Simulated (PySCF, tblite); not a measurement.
Computed geometry: GFN2-xTB, gas phase. One conformer each, none proved a minimum here. Atom numbers follow the mapped SMILES.

Question: Order the C–P distances, shortest first.
A. P4–C9 in `[CH2:1]=[CH:2][CH2:3][P:4]1[CH2:5][CH2:6][S:7][CH2:8][CH2:9]1` with C1–C2–C3–P4 -112°, C2–C3–P4–C5 73°, C3–P4–C5–C6 163°, P4–C5–C6–S7 -72°, C5–C6–S7–C8 62°, C6–S7–C8–C9 -63°
B. P2–C7 in `[CH3:1][P:2](=[S:3])([CH:4]1[CH2:5][CH2:6]1)[CH:7]1[CH2:8][CH2:9]1` with C1–P2–C4–C5 -94°, C1–P2–C7–C8 86°
C. P3–C4 in `[CH2:1]=[CH:2][P@@:3](=[CH2:4])([CH2:5][CH3:6])[CH:7]([CH3:8])[CH3:9]` with C1–C2–P3–C4 -21°, C2–P3–C5–C6 53°, C2–P3–C7–C8 -169°

Answer: C (1.702 Å), B (1.828 Å), A (1.865 Å).

- 1.702 Å: drawn double, ends: phosphorus bonded to 4 C; carbon bonded to P and 2 H
- 1.828 Å: drawn single, ends: phosphorus bonded to 3 C and S; sp3 carbon bound to phosphorus
- 1.865 Å: drawn single, phosphine phosphorus to sp3 carbon bound to phosphorus, in a 6-membered ring

Question: Order the C–O distances, shortest first.
A. O5–C6 in `[Cl:1][SiH2:2][C:3]1=[C:4]([O:5][CH2:6][CH:7]2[CH2:8][CH2:9]2)[CH2:10]1` with Cl1–Si2–C3–C4 133°, C3–C4–O5–C6 6°, C4–O5–C6–C7 90°, O5–C6–C7–C8 -156°
B. C7–O9 in `[CH:1]#[C:2][C:3](=[C:4]=[CH2:5])[CH2:6][C:7]([CH3:8])=[O:9]` with C2–C3–C6–C7 87°, C3–C6–C7–C8 -84°
C. C4–O7 in `[CH:1]#[C:2]/[CH:3]=[C:4](/[C:5]#[CH:6])[O:7][CH2:8][CH3:9]` with C3–C4–O7–C8 6°, C4–O7–C8–C9 79°

Answer: B (1.204 Å), C (1.356 Å), A (1.430 Å).

- 1.204 Å: drawn double, ketone carbonyl carbon to ketone oxygen
- 1.356 Å: drawn single, vinylic carbon bearing oxygen to ether oxygen
- 1.430 Å: drawn single, ether oxygen to sp3 carbon bound to oxygen

Question: Order these C–C–P angles, narrowest first.
A. P3–C7–C8 in `[CH2:1]=[CH:2][P:3](=[S:4])([CH:5]=[CH2:6])[CH2:7][CH2:8][CH3:9]` with C1–C2–P3–S4 0°, C2–P3–C5–C6 127°, C2–P3–C7–C8 177°, P3–C7–C8–C9 177°
B. P3–C5–C6 in `[CH2:1]=[CH:2][P@@:3](=[CH2:4])([CH2:5][CH3:6])[CH:7]([CH3:8])[CH3:9]` with C1–C2–P3–C4 -21°, C2–P3–C5–C6 53°, C2–P3–C7–C8 -169°
C. P4–C6–C7 in `[CH3:1][S:2][CH2:3][P:4]1[CH:5]=[C:6]1[CH:7]([CH3:8])[CH3:9]` with C1–S2–C3–P4 66°, S2–C3–P4–C5 31°, C5–C6–C7–C8 -8°

Answer: A (109.5°), B (115.8°), C (143.1°).
